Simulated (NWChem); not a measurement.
System: CH₆AlAsO; SMILES [AsH2][AlH][O]C

Input file for NWChem:

```
start job
memory heap 200 mb stack 900 mb global 1100 mb
geometry units angstroms noautosym nocenter noautoz
  Al    -0.714411    -0.690380     0.007064
  As    -0.150513     1.682585    -0.126671
  H      0.922838     1.528109     0.958470
  H     -1.238932     2.023088     0.903043
  H     -2.199898    -1.264164    -0.010937
  O      0.589164    -1.795917     0.011473
  C      0.636885    -3.206340     0.007919
  H      1.180550    -3.557624    -0.878576
  H      1.172460    -3.563435     0.896980
  H     -0.362848    -3.665405     0.001770
end
basis spherical
  * library def2-svp
end
dft
  xc b3lyp
  iterations 150
end
property
  response 1 0.0773
end
task dft property
```

Excerpt of the output:

```
             Northwest Computational Chemistry Package (NWChem) 7.3.0
             --------------------------------------------------------

                             Geometry "geometry" -> ""
                             -------------------------

 Output coordinates in angstroms (scale by  1.889725989 to convert to a.u.)

  No.       Tag          Charge          X              Y              Z
 ---- ---------------- ---------- -------------- -------------- --------------
    1 Al                  13.0000    -0.71441100    -0.69038000     0.00706400
    2 As                  33.0000    -0.15051300     1.68258500    -0.12667100
    3 H                    1.0000     0.92283800     1.52810900     0.95847000
    4 H                    1.0000    -1.23893200     2.02308800     0.90304300
    5 H                    1.0000    -2.19989800    -1.26416400    -0.01093700
    6 O                    8.0000     0.58916400    -1.79591700     0.01147300
    7 C                    6.0000     0.63688500    -3.20634000     0.00791900
    8 H                    1.0000     1.18055000    -3.55762400    -0.87857600
    9 H                    1.0000     1.17246000    -3.56343500     0.89698000
   10 H                    1.0000    -0.36284800    -3.66540500     0.00177000

 Effective nuclear repulsion energy (a.u.)     293.4750487508

                              NWChem Property Module
                              ----------------------

                                 NWChem DFT Module
                                 -----------------

 Summary of "ao basis" -> "ao basis" (spherical)
 ------------------------------------------------------------------------------
       Tag                 Description            Shells   Functions and Types
 ---------------- ------------------------------  ------  ---------------------
 Al                         def2-svp                 8       18   4s3p1d
 As                         def2-svp                12       32   5s4p3d
 H                          def2-svp                 3        5   2s1p
 O                          def2-svp                 6       14   3s2p1d
 C                          def2-svp                 6       14   3s2p1d

            General Information
            -------------------
          SCF calculation type: DFT
          Wavefunction type:  closed shell.
          No. of atoms     :    10
          No. of electrons :    66
           Alpha electrons :    33
            Beta electrons :    33
          Charge           :     0
          Spin multiplicity:     1
          Use of symmetry is: off; symmetry adaption is: off
          Maximum number of iterations: 150
          AO basis - number of functions:   108
                     number of shells:    50
          Convergence on energy requested:  1.00D-06
          Convergence on density requested:  1.00D-05
          Convergence on gradient requested:  5.00D-04

              XC Information
              --------------
                         B3LYP Method XC Potential
                     Hartree-Fock (Exact) Exchange  0.200
                        Slater Exchange Functional  0.800 local
                    Becke 1988 Exchange Functional  0.720 non-local
              Lee-Yang-Parr Correlation Functional  0.810
                  VWN I RPA Correlation Functional  0.190 local

             Grid Information
             ----------------
          Grid used for XC integration:  medium
          Radial quadrature: Mura-Knowles
          Angular quadrature: Lebedev.
          Tag              B.-S. Rad. Rad. Pts. Rad. Cut. Ang. Pts.
          ---              ---------- --------- --------- ---------
          Al                  1.25       88          10.0       590
          As                  1.15      112          13.0       590
          H                   0.35       45          14.0       434
          O                   0.60       49          11.0       434
          C                   0.70       49          13.0       434
          Grid pruning is: on
          Number of quadrature shells:   568
          Spatial weights used:  Erf1

      Superposition of Atomic Density Guess
      -------------------------------------

 Sum of atomic energies:       -2590.96268243

      Non-variational initial energy
      ------------------------------

 Total energy =   -2592.298090
 1-e energy   =   -4191.737204
 2-e energy   =    1305.964066
 HOMO         =      -0.274727
 LUMO         =       0.014688

   convergence    iter        energy       DeltaE   RMS-Dens  Diis-err
 ---------------- ----- ----------------- --------- --------- ---------
 d= 0,ls=0.0,diis     1  -2594.8331116221 -2.89D+03  1.43D-02  6.55D-01
 d= 0,ls=0.0,diis     2  -2594.7170332626  1.16D-01  9.16D-03  1.92D+00
 d= 0,ls=0.0,diis     3  -2594.9083592941 -1.91D-01  1.56D-03  4.71D-02
 d= 0,ls=0.0,diis     4  -2594.9124234717 -4.06D-03  5.07D-04  5.22D-03
 d= 0,ls=0.0,diis     5  -2594.9129525979 -5.29D-04  1.77D-04  2.55D-04
  Resetting Diis
 d= 0,ls=0.0,diis     6  -2594.9129904777 -3.79D-05  3.03D-05  4.37D-06
 d= 0,ls=0.0,diis     7  -2594.9129911871 -7.09D-07  1.06D-05  5.66D-07
 d= 0,ls=0.0,diis     8  -2594.9129911841  2.96D-09  5.30D-06  6.79D-07

         Total DFT energy =    -2594.912991184126
      One electron energy =    -4195.181005296258
           Coulomb energy =     1424.848380157931
    Exchange-Corr. energy =     -118.055414796622
 Nuclear repulsion energy =      293.475048750823

 Numeric. integr. density =       65.999972583821

                       DFT Final Molecular Orbital Analysis
                       ------------------------------------

 Vector   31  Occ=2.000000D+00  E=-2.924613D-01
              MO Center=  3.2D-01, -1.9D+00,  9.4D-02, r^2= 2.9D+00
   Bfn.  Coefficient  Atom+Function         Bfn.  Coefficient  Atom+Function
  ----- ------------  ---------------      ----- ------------  ---------------
    69      0.458170   6 O  px               72      0.324517   6 O  px
    71      0.216115   6 O  pz              104      0.205173  10 H  s
    99     -0.184984   9 H  s               105      0.173430  10 H  s
    74      0.165585   6 O  pz               83     -0.166403   7 C  px
    62      0.147408   5 H  s                23     -0.137251   2 As s

 Vector   32  Occ=2.000000D+00  E=-2.868657D-01
              MO Center=  4.3D-01, -1.8D+00, -5.5D-02, r^2= 3.2D+00
   Bfn.  Coefficient  Atom+Function         Bfn.  Coefficient  Atom+Function
  ----- ------------  ---------------      ----- ------------  ---------------
    71      0.471370   6 O  pz               74      0.363075   6 O  pz
    94      0.217343   8 H  s                69     -0.179755   6 O  px
    85     -0.180517   7 C  pz               99     -0.149903   9 H  s
    95      0.145047   8 H  s                23      0.130816   2 As s
    72     -0.129640   6 O  px               32     -0.106507   2 As pz

 Vector   33  Occ=2.000000D+00  E=-2.522916D-01
              MO Center= -3.8D-01,  1.1D+00, -1.1D-01, r^2= 3.8D+00
   Bfn.  Coefficient  Atom+Function         Bfn.  Coefficient  Atom+Function
  ----- ------------  ---------------      ----- ------------  ---------------
    34      0.366762   2 As py               31      0.334348   2 As py
    22      0.248730   2 As s                35     -0.211801   2 As pz
    28     -0.205073   2 As py               61      0.180210   5 H  s
    62      0.176808   5 H  s                 3     -0.174503   1 Al s
    32     -0.173622   2 As pz                9     -0.164072   1 Al py

 Vector   34  Occ=0.000000D+00  E=-3.803177D-02
              MO Center= -6.9D-01, -5.4D-01,  1.2D-01, r^2= 4.3D+00
   Bfn.  Coefficient  Atom+Function         Bfn.  Coefficient  Atom+Function
  ----- ------------  ---------------      ----- ------------  ---------------
    13      0.777834   1 Al pz               10      0.323144   1 Al pz
    52     -0.263937   3 H  s                23      0.259854   2 As s
    74     -0.208367   6 O  pz               71     -0.203133   6 O  pz
     7     -0.177511   1 Al pz               57     -0.148009   4 H  s
    51     -0.106198   3 H  s                 3      0.097353   1 Al s

 Vector   35  Occ=0.000000D+00  E= 2.568772D-03
              MO Center= -4.4D-01, -1.4D-01, -4.8D-02, r^2= 5.8D+00
   Bfn.  Coefficient  Atom+Function         Bfn.  Coefficient  Atom+Function
  ----- ------------  ---------------      ----- ------------  ---------------
     4      1.380240   1 Al s                23     -0.633175   2 As s
    62     -0.595745   5 H  s                34      0.488071   2 As py
    57      0.410328   4 H  s                68     -0.382469   6 O  s
    22     -0.363657   2 As s                33      0.267838   2 As px
    35     -0.266951   2 As pz                3      0.205946   1 Al s

[...]

 DFT Linear Response polarizability / au
 Frequency  =       0.0773000 / au
 Wavelength =     589.4353558 / nm
              X              Y              Z
 -----------------------------------------------
 X      66.2735432      0.4854878     -0.2751535
 Y       0.4855086     97.0189318     -0.7220920
 Z      -0.2751496     -0.7220797     55.0556766
 -----------------------------------------------
 Eigenvalues =      66.2720701     97.0391630     55.0369184
 Isotropic   =      72.7827172
 Anisotropic =      37.6631862
 -----------------------------------------------

 Magnetic Dipole Response Matrix (nonzero elements):
```

Level: B3LYP/def2-SVP. Structure relaxed at the B3LYP/6-31G* (spherical d) level.
